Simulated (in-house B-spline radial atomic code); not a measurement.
Radial electron density of Bh²⁺, [Rn] 5f14 6d4 7s1. Method: Dirac-Hartree-Fock, average of configuration, Fermi nucleus of rms radius 5.97332 fm. Calculated with an all-electron radial atomic-structure program (B-spline basis).

Columns: r (bohr), 4πr²n(r) (electrons per bohr), bar.

```
0.000187    6.649 #
0.000235    9.228 ##
0.000296    12.66 ###
0.000373    17.14 ###
0.000469    22.88 #####
 0.00059    30.22 ######
0.000743    39.55 ########
0.000935    51.11 ##########
 0.00118     65.4 #############
 0.00148    81.88 #################
 0.00186    100.9 #####################
 0.00235    122.1 #########################
 0.00295    143.1 #############################
 0.00372    162.7 #################################
 0.00468    177.5 ####################################
 0.00589    184.9 ######################################
 0.00741    183.3 #####################################
 0.00933    173.8 ###################################
  0.0117    162.2 #################################
  0.0148    157.1 ################################
  0.0186    166.7 ##################################
  0.0234    189.6 #######################################
  0.0295    211.2 ###########################################
  0.0371    211.8 ###########################################
  0.0467    190.7 #######################################
  0.0587    176.4 ####################################
  0.0739    193.5 #######################################
  0.0931    216.1 ############################################
   0.117    195.7 ########################################
   0.147    153.3 ###############################
   0.186    152.1 ###############################
   0.234    166.3 ##################################
   0.294    129.5 ##########################
    0.37    76.81 ################
   0.466    63.95 #############
   0.586    63.33 #############
   0.737    48.23 ##########
   0.928    30.89 ######
    1.17    18.99 ####
    1.47    10.86 ##
    1.85    5.602 #
    2.33    2.728 #
    2.93    1.189 
    3.69   0.3828 
    4.64  0.07649 
    5.85 0.007701 
    7.36 0.0003388 
    9.26 5.109e-06
```

On this grid the curve has 4 maxima, near 0.00589, 0.0371, 0.0931, 0.234 bohr.

The 6d3/2 radial function P(r) = rR(r), positive near the nucleus, with its small component Q(r) (sign convention: Q ≈ (P' + κP/r)/2c):

```json
{"r (bohr)": "0.00372", "P": "0.001014", "Q": "0.002408"}
{"r (bohr)": "0.00589", "P": "0.002834", "Q": "0.005113"}
{"r (bohr)": "0.00933", "P": "0.00797", "Q": "0.01028"}
{"r (bohr)": "0.0148", "P": "0.02186", "Q": "0.01895"}
{"r (bohr)": "0.0234", "P": "0.05493", "Q": "0.03008"}
{"r (bohr)": "0.0371", "P": "0.1181", "Q": "0.03721"}
{"r (bohr)": "0.0587", "P": "0.1856", "Q": "0.02741"}
{"r (bohr)": "0.0931", "P": "0.1389", "Q": "-0.002554"}
{"r (bohr)": "0.147", "P": "-0.1172", "Q": "-0.02177"}
{"r (bohr)": "0.234", "P": "-0.2434", "Q": "-0.002211"}
{"r (bohr)": "0.37", "P": "0.1782", "Q": "0.01473"}
{"r (bohr)": "0.586", "P": "0.3462", "Q": "-0.000173"}
{"r (bohr)": "0.928", "P": "-0.3276", "Q": "-0.009253"}
{"r (bohr)": "1.47", "P": "-0.8121", "Q": "-0.004589"}
{"r (bohr)": "2.33", "P": "-0.6035", "Q": "-0.0004826"}
{"r (bohr)": "3.69", "P": "-0.2012", "Q": "0.000278"}
{"r (bohr)": "5.85", "P": "-0.02248", "Q": "6.1e-05"}
```

Run time: a run of the calculation behind this took 1.9 s on one thread (processor not recorded).
